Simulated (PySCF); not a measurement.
## `C[CH2][In]([Cl])[CH2]C`, C₄H₁₀ClIn: shieldings with and without spin–orbit coupling

Geometry:
```csv
atom,x (Å),y (Å),z (Å)
In1,0.065,0.052,-0.068
C2,2.090,-0.576,0.364
C3,2.144,-1.913,1.092
H4,2.606,0.223,0.917
H5,2.580,-0.643,-0.622
H6,3.181,-2.275,1.190
H7,1.729,-1.844,2.110
H8,1.566,-2.686,0.564
C9,-1.288,1.728,-0.278
C10,-2.561,1.379,-1.036
H11,-0.738,2.559,-0.749
H12,-1.510,2.052,0.754
H13,-3.270,2.223,-1.037
H14,-2.355,1.124,-2.087
H15,-3.073,0.509,-0.598
Cl16,-1.200,-1.947,-0.449
```

[PySCF 2.14 with density-fitted X2C routines: GIAO shieldings; PBE0/pcSseg-1 (x2c-TZVPall-2c with s functions decontracted on In), isolated molecule, finite nuclei, PBE0-D3(BJ)/def2-SVP geometry]

Equivalent atoms are averaged.

Isotropic shieldings, SFX2C-1e:
| atoms | σ (ppm) |
| --- | --- |
| In1 | 2528 |
| C2/C9 | 167.8 |
| C3/C10 | 172.0 |
| H4/H5/H11/H12 | 30.25 |
| H6/H7/H8/H13/H14/H15 | 29.77 |

(1) Give the shieldings of the two-component calculation and the changes.

(2) How much does spin–orbit coupling lower the total energy, and what happens to the HOMO–LUMO gap?

## Answers

(1) 
```json
{"atoms": "In1", "place against the nearest atom past Zn": "itself", "spin change": "+805", "σ, full (ppm)": "3333"}
{"atoms": "C2/C9", "place against the nearest atom past Zn": "bonded", "spin change": "-6.2", "σ, full (ppm)": "161.7"}
{"atoms": "C3/C10", "place against the nearest atom past Zn": "2 bonds away", "spin change": "+0.2", "σ, full (ppm)": "172.2"}
{"atoms": "H4/H5/H11/H12", "place against the nearest atom past Zn": "2 bonds away", "spin change": "-0.01", "σ, full (ppm)": "30.24"}
{"atoms": "H6/H7/H8/H13/H14/H15", "place against the nearest atom past Zn": "3 bonds away", "spin change": "-0.08", "σ, full (ppm)": "29.69"}
```

Spin change: spin–orbit X2C less spin-free X2C; at a heavy nucleus it also holds the spin-dependent field terms, which shield all compounds of the element alike (a few ppm at F already). Among H and C the largest spin change is at C2/C9 (bonded): deshielded by 6.2 ppm, so its chemical shift rises against a spin-free estimate.

(2) With screened-nuclear spin–orbit coupling the energy falls by 19.7 eV, nearly all of it in the cores of the heavy atoms; the gap stays at 5.95 eV.

Of two timed runs behind this (inputs of 16 atoms), the shorter took 45 s of wall time and the longer 2.3 min, on one thread of Intel Xeon 6975P-C. The hosts were shared with other jobs.
